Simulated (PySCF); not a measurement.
Isomers of C7H7FN2, mass 138.059 u with the commonest isotopes. Computed with PBE0/pcSseg-1 in PySCF (dipole) on a GFN2-xTB geometry, gas phase. One conformer each, none proved a minimum here; rigid rotors.

**Question.** Order these by rotational constant C, smallest first.
A. `[CH2:1]=[CH:2][c:3]1[cH:4][n:5][n:6][c:7]([CH3:8])[c:9]1[F:10]` with C1–C2–C3–C4 -18°
B. `[F:1][c:2]1[cH:3][n:4][n:5][c:6]([CH:7]2[CH2:8][CH2:9]2)[cH:10]1` with N5–C6–C7–C8 33°
C. `[CH:1]#[C:2][c:3]1[cH:4][c:5]([F:6])[n:7][n:8]1[CH2:9][CH3:10]` with N7–N8–C9–C10 89°

**Answer.** B (718.9 MHz), C (747.5 MHz), A (776.9 MHz).

**Question.** Order these by out-of-plane moment Σ m c² = (Ia + Ib − Ic)/2, smallest first.
A. `[CH2:1]=[CH:2][c:3]1[cH:4][n:5][n:6][c:7]([CH3:8])[c:9]1[F:10]` with C1–C2–C3–C4 -18°
B. `[F:1][c:2]1[cH:3][n:4][n:5][c:6]([CH:7]2[CH2:8][CH2:9]2)[cH:10]1` with N5–C6–C7–C8 33°
C. `[H]/[N:1]=[CH:2]/[C@@H:3]([F:4])[c:5]1[cH:6][cH:7][cH:8][n:9][cH:10]1` with N1–C2–C3–F4 154°, C2–C3–C5–C6 -112°
D. `[CH:1]#[C:2][c:3]1[cH:4][c:5]([F:6])[n:7][n:8]1[CH2:9][CH3:10]` with N7–N8–C9–C10 89°
E. `c1(c(C)nn(C)c1F)C#C`

**Answer.** A (2.77 u·Å²), E (3.15 u·Å²), B (19.60 u·Å²), D (20.40 u·Å²), C (23.85 u·Å²).

**Question.** Order these by dipole moment, smallest first.
A. `[CH2:1]=[CH:2][c:3]1[cH:4][n:5][n:6][c:7]([CH3:8])[c:9]1[F:10]` with C1–C2–C3–C4 -18°
B. `C#CC1=C(F)N(C)N=C1C`
C. `[F:1][c:2]1[cH:3][n:4][n:5][c:6]([CH:7]2[CH2:8][CH2:9]2)[cH:10]1` with N5–C6–C7–C8 33°
D. `[CH:1]#[C:2][c:3]1[cH:4][c:5]([F:6])[n:7][n:8]1[CH2:9][CH3:10]` with N7–N8–C9–C10 89°
E. `[H]/[N:1]=[CH:2]/[C@@H:3]([F:4])[c:5]1[cH:6][cH:7][cH:8][n:9][cH:10]1` with N1–C2–C3–F4 154°, C2–C3–C5–C6 -112°

**Answer.** B (1.30 D), E (2.31 D), C (2.91 D), A (3.33 D), D (3.61 D).

```json
{"SMILES": "Fc1cnnc(C2CC2)c1", "point group": "Cs", "Ia (u·Å²)": "146.88", "Ib (u·Å²)": "595.30", "Ic (u·Å²)": "703.00", "κ": "-0.90", "μa (D)": "0.43", "μb (D)": "2.88", "μc (D)": "0.00"}
{"SMILES": "C=Cc1cnnc(C)c1F", "point group": "C1", "Ia (u·Å²)": "215.90", "Ib (u·Å²)": "440.14", "Ic (u·Å²)": "650.49", "κ": "-0.53", "μa (D)": "2.24", "μb (D)": "2.46", "μc (D)": "0.01"}
{"SMILES": "C#Cc1c(C)nn(C)c1F", "point group": "–", "Ia (u·Å²)": "255.61", "Ib (u·Å²)": "411.84", "Ic (u·Å²)": "661.14", "κ": "-0.24", "μa (D)": "1.30", "μb (D)": "0.10", "μc (D)": "0.03"}
{"SMILES": "[H]/N=C/[C@@H](F)c1cccnc1", "point group": "C1", "Ia (u·Å²)": "205.30", "Ib (u·Å²)": "497.16", "Ic (u·Å²)": "654.76", "κ": "-0.71", "μa (D)": "0.82", "μb (D)": "1.30", "μc (D)": "1.73"}
{"SMILES": "C#Cc1cc(F)nn1CC", "point group": "C1", "Ia (u·Å²)": "251.07", "Ib (u·Å²)": "465.78", "Ic (u·Å²)": "676.06", "κ": "-0.47", "μa (D)": "3.59", "μb (D)": "0.34", "μc (D)": "0.00"}
```

Timing: 5 timed runs behind this (PBE0/pcSseg-1 NMR shielding; inputs of 17 atoms) needed 41 s to 2.2 min of wall time each (median 93 s), on one thread of Arm Neoverse V1 or Intel Xeon at 2.5 GHz (where recorded). Some hosts were shared, so the times are rough.
